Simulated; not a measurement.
`C#C[SiH2]P` and `C#C[SiH2][GeH3]` differ in one atom or group.

PBE0-D4/def2-TZVP geometries, multiplicity 1. Each molecule was computed in one conformer, which needn't be the lowest.

Scalar relativity is left out up to krypton.

```json
{"property": "HOMO–LUMO gap (PBE/def2-TZVPP) / eV", "`C#C[SiH2]P`": "5.23"}
{"property": "HOMO energy (PBE/def2-TZVPP) / eV", "`C#C[SiH2]P`": "-6.53"}
{"property": "HOMO–LUMO gap (ωB97M-V/def2-TZVPP) / eV", "`C#C[SiH2]P`": "11.21"}
{"property": "LUMO energy (ωB97M-V/def2-TZVPP) / eV", "`C#C[SiH2]P`": "1.51"}
{"property": "HOMO–LUMO gap (PBE0/def2-TZVPP) / eV", "`C#C[SiH2]P`": "7.23"}
{"property": "HOMO energy (PBE0/def2-TZVPP) / eV", "`C#C[SiH2]P`": "-7.62"}
```

What does the change do to each property? (Estimate.)

Computed: 
```tsv
property	`C#C[SiH2][GeH3]`	shift
HOMO–LUMO gap (PBE/def2-TZVPP) / eV	5.49	0.26
HOMO energy (PBE/def2-TZVPP) / eV	-6.73	-0.20
HOMO–LUMO gap (ωB97M-V/def2-TZVPP) / eV	11.45	0.24
LUMO energy (ωB97M-V/def2-TZVPP) / eV	1.56	0.05
HOMO–LUMO gap (PBE0/def2-TZVPP) / eV	7.50	0.27
HOMO energy (PBE0/def2-TZVPP) / eV	-7.83	-0.21
```

With PBE0 the HOMO falls by 0.21 eV and the LUMO rises by 0.06 eV, so the gap widens by about 0.27 eV. PBE moves the HOMO by -0.20 eV and ωB97M-V by -0.19 eV. The zero-point energy changes by 14.4 kJ/mol with +3 modes.

Positive LUMOs are unbound, so they and the gaps depend on the basis.

Wall-clock times of runs on species here (9 to 10 atoms): PBE0-D4/def2-TZVPP single point (2 runs), 4.2 to 4.7 s each; B97M-V/def2-TZVPP single point (2 runs), 7.5 to 15 s each; PBE0-D4/def2-TZVP relaxation (2 runs), 28 to 33 s each; PBE0-D4/def2-TZVP vibrational analysis (2 runs), 2 to 2.7 min each. They ran on 2 to 4 threads of Arm Neoverse N1 or Arm Neoverse V1 (where recorded). Some hosts were shared with other jobs. The program was a development build.
